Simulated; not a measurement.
The aim was a calculation of C$_{2}$H$_{8}$N$_{2}$, charge -1, doublet, at the geometry of the source list (a state made from the parent by changing its charge; the spin is typed, not shown lowest) (a gas-phase anion, which may not be bound at this level) with WB97X/6-31G*.

The program was given this input:
Input:
```yaml
crystal:
  periodic: [false, false, false]
  atoms:
    - {symbol: N, position_ang: [1.81950000, 0.32830000, -0.22850000]}
    - {symbol: C, position_ang: [0.58870000, 0.06660000, 0.49630000]}
    - {symbol: C, position_ang: [-0.52930000, -0.28720000, -0.48430000]}
    - {symbol: N, position_ang: [-1.74500000, -0.60500000, 0.24350000]}
    - {symbol: H, position_ang: [2.57600000, 0.52730000, 0.41560000]}
    - {symbol: H, position_ang: [1.70680000, 1.13510000, -0.83450000]}
    - {symbol: H, position_ang: [0.25620000, 0.91600000, 1.12030000]}
    - {symbol: H, position_ang: [0.75780000, -0.78560000, 1.15790000]}
    - {symbol: H, position_ang: [-0.23140000, -1.17120000, -1.05210000]}
    - {symbol: H, position_ang: [-0.64970000, 0.54680000, -1.19940000]}
    - {symbol: H, position_ang: [-2.48190000, -0.87720000, -0.39670000]}
    - {symbol: H, position_ang: [-2.06750000, 0.20610000, 0.76200000]}
basis:
  gaussian:
    orbitals: 6-31G*
hamiltonian:
  xc: {name: wB97X}
total_charge: -1
magnetization: {spin_polarized: true, initial_magnetization: 3}
```

Output, abridged:

```
Functional definition: wB97X
822 factors; integrals over basis functions are off by at most 6.1e-4 eV
224 factors; integrals over basis functions are off by at most 4.3e-6 eV
mean field evaluation 1: about -5169.0286 eV, gradient 1.6e1 eV
mean field evaluation 2: about -5169.6226 eV, gradient 1.3e1 eV
mean field evaluation 4: about -5170.3580 eV, gradient 5.8e-1 eV
mean field evaluation 8: about -5170.6999 eV, gradient 2.2e-1 eV
mean field evaluation 16: about -5170.7037 eV, gradient 7.7e-3 eV
mean field evaluation 32: about -5170.8134 eV, gradient 3.0e-5 eV
mean field -5170.81337708 eV, -190.0238867046 hartree, gradient 3.0e-5 eV, S^2 3.754794; 6 other end points of the search recorded, 0 dependent functions left out
reference -5170.81337007 eV, -190.0238864467 hartree; 19, 16 occupied and 57, 60 virtual orbitals, 822 factors
Total energy: -5170.81337007 eV, -190.0238864467 hartree
```

Q: Why isn't this the intended calculation, and what should change?

A: 3 unpaired electrons were typed, another state of the same parity. The run ends without an error, but with the wrong result: -190.02389 Eh against -190.27650 Eh for the correct input (158.5 kcal/mol). Signs: <S^2> 3.75 in place of 0.75. Mend: 1.
```diff
 total_charge: -1
-magnetization: {spin_polarized: true, initial_magnetization: 3}
+magnetization: {spin_polarized: true, initial_magnetization: 1}
```
